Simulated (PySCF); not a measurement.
**Question.** What does the PBE0-D3(BJ)/def2-SVP structure of Cu(py)Br (`[Br][Cu]<-[n]1ccccc1`) look like in three dimensions? (Singlet state.)

**Answer.** 
```xyz
13
C5H5BrCuN angstrom
Cu    -0.1911    0.1902   -2.7817
N     -0.0570    0.0569   -0.8762
C      0.7712   -0.8333   -0.3081
C      0.8954   -0.9615    1.0694
C      0.1330   -0.1367    1.8926
C     -0.7263    0.7871    1.3030
C     -0.7917    0.8519   -0.0830
H      1.3512   -1.4615   -0.9884
H      1.5830   -1.7008    1.4836
H      0.2078   -0.2130    2.9798
H     -1.3439    1.4553    1.9053
H     -1.4528    1.5624   -0.5847
Br    -0.3481    0.3508   -4.9894
```

Any rigid rotation of these coordinates is as good. Atoms count from 1 in this order. The 8 heavy atoms lie in one plane (0.000 Å rms). N2 (nitrogen bonded to 2 C and Cu) is planar (angles 120.7°, 120.6° and 118.7°, sum 360.0°, 0.00 Å off the plane of its three neighbours). Cu1 (copper bonded to Br and N) is linear (angle 179.8°). All 4 C–C bonds measure 1.389 to 1.393 Å.

Bonds between heavy atoms (Å): Cu1–N2 1.915, Cu1–Br13 2.219, N2–C3 1.342, N2–C7 1.342, C3–C4 1.389, C4–C5 1.393, C5–C6 1.393, C6–C7 1.389.

Computed, not measured: PBE0-D3(BJ)/def2-SVP geometry optimisation, gas phase (PySCF).

Point group: C2v (tolerance 0.08 Å). No PBE0-D3(BJ)/def2-SVP frequencies stand behind this structure, so it isn't proved a minimum. Torsions: Cu1–N2–C3–C4 180°, Cu1–N2–C7–C6 180°, N2–C3–C4–C5 0°, C3–C4–C5–C6 0°, C4–C5–C6–C7 0°.

On an Intel Xeon at 2.50 GHz with one thread, on a shared host, this took 12 min of wall time and 0.81 GiB of memory at its peak. This is the geometry optimisation.
